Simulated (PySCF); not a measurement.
Species: C5H7FNP.
Z-matrix (Å and degrees, PBE0-D3(BJ)/def2-SVP geometry), rows numbered from 1:
```
C 
C   1  1.5185
N   2  1.4533  1  112.93
C   3  1.3548  2  123.62  1   -92.43
P   4  1.7294  3  114.82  2   175.55
C   5  1.7779  4   86.68  3    -0.43
F   6  1.3299  5  124.22  4   179.29
C   3  1.3690  2  122.65  1    82.11
H   1  1.1002  2  110.34  3   179.83
H   1  1.1000  2  111.09  3   -60.22
H   1  1.1001  2  110.84  3    59.85
H   2  1.0999  1  110.83  3  -120.42
H   2  1.1008  1  110.88  3   121.26
H   4  1.0912  3  118.13  2    -4.55
H   8  1.0892  3  120.79  2     5.15
```

Level: wB97X-D/def2-SVPD in PySCF, non-relativistic, on one gas-phase PBE0-D3(BJ)/def2-SVP geometry that isn't relaxed in the solvent. The solvent is an IEF-PCM continuum (Bondi radii, 1.10 Å for H, scaled by 1.2), and excitations are vertical TDDFT with non-equilibrium linear response and a frozen core. The model holds no explicit solvent molecules, cavitation or dispersion.

Gas-phase singlets (H = HOMO, L = LUMO):

```
state  E (eV)  λ (nm)      f         leading configurations
   S1   5.522     225  0.089             H→L 69%, H-1→L 21%
   S2   5.560     223  0.083  H-1→L 62%, H→L 21%, H→L+2 10%
   S3   6.087     204  0.002           H→L+3 52%, H→L+1 26%
   S4   6.390     194  0.007                      H-2→L 87%
   S5   6.506     191  0.145           H→L+2 62%, H-1→L 11%
```

Task: Give the list for chloroform (ε = 4.711), n² = 2.09.

Result: 
| state | E (eV) | λ (nm) | f | leading configurations | change by rank (eV) |
| --- | --- | --- | --- | --- | --- |
| S1 | 5.410 | 229 | 0.161 | H→L 87% | -0.112 |
| S2 | 5.558 | 223 | 0.096 | H-1→L 83% | -0.002 |
| S3 | 6.035 | 205 | 0.001 | H→L+3 40%, H→L+1 35%, H→L+4 12% | -0.052 |
| S4 | 6.439 | 193 | 0.023 | H-2→L 85% | +0.049 |
| S5 | 6.462 | 192 | 0.213 | H→L+2 56%, H→L+1 13% | -0.044 |

Task: The ground-state energy changes by -0.185 eV from gas to chloroform. By how much does the total energy of gas-phase S1 change?

Result: E(S1) = E(S0) + excitation energy, so it changes by -0.185 − 0.112 = -0.297 eV: it is lowered more than the ground state, which is what a red shift means. This is the vertical state, with the slow part of the continuum still set for S0.

Task: How do the frontier levels move from gas to chloroform?

Result: 
| orbital | gas (eV) | solvent (eV) | change (eV) | Löwdin shares, gas | Löwdin shares, solvent |
| --- | --- | --- | --- | --- | --- |
| LUMO+2 | 2.42 | 2.46 | +0.04 | C6 22 %, C8 20 %, P5 14 %, H15 10 % | C6 21 %, C8 21 %, P5 13 %, H15 8 % |
| LUMO+1 | 2.05 | 2.34 | +0.29 | C1 18 %, C2 16 %, H13 8 %, C4 8 % | P5 16 %, C2 12 %, C4 11 %, C8 9 % |
| LUMO | 1.29 | 1.26 | -0.03 | P5 32 %, C4 27 %, N3 16 %, C6 8 % | P5 35 %, C4 28 %, N3 17 %, C6 8 % |
| HOMO | -8.27 | -8.33 | -0.06 | P5 37 %, C4 24 %, N3 13 %, C8 11 % | P5 36 %, C4 25 %, C8 13 %, N3 12 % |
| HOMO-1 | -8.61 | -8.65 | -0.04 | C6 28 %, C8 20 %, N3 16 %, F7 13 % | C6 28 %, N3 17 %, C8 17 %, F7 13 % |
| HOMO-2 | -9.90 | -10.04 | -0.14 | P5 65 %, C6 13 %, C4 9 %, C8 4 % | P5 64 %, C6 13 %, C4 9 %, C8 4 % |
| HOMO-3 | -11.71 | -11.74 | -0.03 | F7 24 %, P5 23 %, C4 19 %, C6 14 % | P5 21 %, F7 20 %, C4 18 %, C6 13 % |

The HOMO–LUMO gap goes from 9.56 to 9.59 eV. Rows go by rank; for LUMO+1 the atom shares or the degeneracy differ between the runs, so the row needn't follow one orbital.

Note: wB97X-D ran without an empirical dispersion term, which enters the total energy and its gradient alone.

Timing: of two timed runs behind this (TDDFT wB97X-D/def2-SVPD; inputs of 15 atoms), the shorter took 76 s of wall time and the longer 5.3 min, on one thread of Arm Neoverse N1. The hosts were shared, so the times are rough.
